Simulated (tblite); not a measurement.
A tight-binding relaxation on `C[C@H]1CCNN1C1CCC1`.

Computed with GFN2-xTB geometry optimisation, gas phase (tblite 0.8.0). Start geometry: from a force field or distance geometry. A driver script takes a list of jobs; this job's settings line and coordinates (Å) are shown.

Command:
```bash
OMP_NUM_THREADS=1 python probes_run.py task.json out
```

Input:
```
{"job": {"kind": "relax", "xc": "GFN2-xTB", "basis": "xTB"}, "charge": 0, "multiplicity": 1}
C     -1.409900     1.468500    -0.908400
C     -1.348800     0.333400     0.029100
C     -2.266900    -0.828900    -0.353000
C     -1.784000    -1.845000     0.635600
N     -0.358600    -1.667500     0.584400
N     -0.105400    -0.394500     0.058500
C      0.967900     0.289400     0.720300
C      2.274500    -0.493500     0.737300
C      2.887900     0.619900    -0.066700
C      1.546200     1.372500    -0.133200
H     -2.513000     1.737300    -0.996000
H     -1.067900     1.255800    -1.929000
H     -0.891200     2.357000    -0.487200
H     -1.583700     0.610100     1.090400
H     -3.336100    -0.582100    -0.212200
H     -2.022200    -1.192200    -1.352000
H     -2.181300    -1.503900     1.638400
H     -2.120100    -2.885200     0.398700
H      0.099600    -2.437200     0.053000
H      0.716900     0.668800     1.753700
H      2.145800    -1.462100     0.198700
H      2.666500    -0.606800     1.761500
H      3.209800     0.256500    -1.065400
H      3.677900     1.163000     0.494900
H      1.575600     2.391700     0.358400
H      1.199300     1.397500    -1.166800
```

Output:
```
step      E/eV     max force
  0    -845.57836    2.708
  1    -845.95285    0.904
  2    -846.03872    0.497
  3    -846.12094    0.443
  4    -846.15781    0.413
  5    -846.19146    0.321
  6    -846.20906    0.239
  7    -846.22126    0.189
  8    -846.22823    0.168
  9    -846.23352    0.146
... (142 lines left out)
152    -846.48814    0.030
153    -846.48837    0.032
154    -846.48859    0.032
155    -846.48878    0.025
156    -846.48891    0.023
157    -846.48901    0.018
158    -846.48907    0.017
159    -846.48913    0.014
160    -846.48917    0.012
161    -846.48919    0.008
```

«max force» is the largest atomic force in eV/Å.

Problem. From which step on does the largest force stay under 0.1 eV/Å, and how much energy is left to gain from there?

Solution. From step 68 (0.073 eV/Å), 56.1 meV above the end.

In short: energy lowered by 21.0 kcal/mol over 161 steps; largest atomic force 0.008 eV/Å at the end.

Problem. Give the final coordinates.

Solution. 0.969 Å rms from the input after alignment:
```
atom  x, y, z in Å
C1    -1.7094    0.9509   -1.6345
C2    -1.2911    0.5064   -0.2355
C3    -2.3275   -0.4448    0.4111
C4    -1.5144   -1.7250    0.6756
N5    -0.3593   -1.6376   -0.2137
N6    -0.0344   -0.2575   -0.3187
C7     0.9398    0.1155    0.6849
C8     2.2775   -0.6323    0.5663
C9     3.0160    0.7140    0.5624
C10    1.6723    1.4364    0.3888
H11   -2.6474    1.4994   -1.5913
H12   -1.8354    0.0884   -2.2853
H13   -0.9454    1.5936   -2.0635
H14   -1.1279    1.3940    0.3828
H15   -2.7449   -0.0303    1.3264
H16   -3.1451   -0.6433   -0.2823
H17   -1.1448   -1.7441    1.7052
H18   -2.0748   -2.6402    0.4915
H19   -0.6215   -1.9484   -1.1483
H20    0.5308    0.0840    1.7065
H21    2.3449   -1.1639   -0.3785
H22    2.5141   -1.3138    1.3794
H23    3.7368    0.8592   -0.2390
H24    3.4957    0.9372    1.5134
H25    1.4752    2.2597    1.0724
H26    1.4991    1.7649   -0.6330
```

Time: 1.2 s. Hardware: one thread, Arm Neoverse V2 (aarch64), no GPU, shared host.
Labels such as C1 count atoms from 1, the log's own numbers from 0.
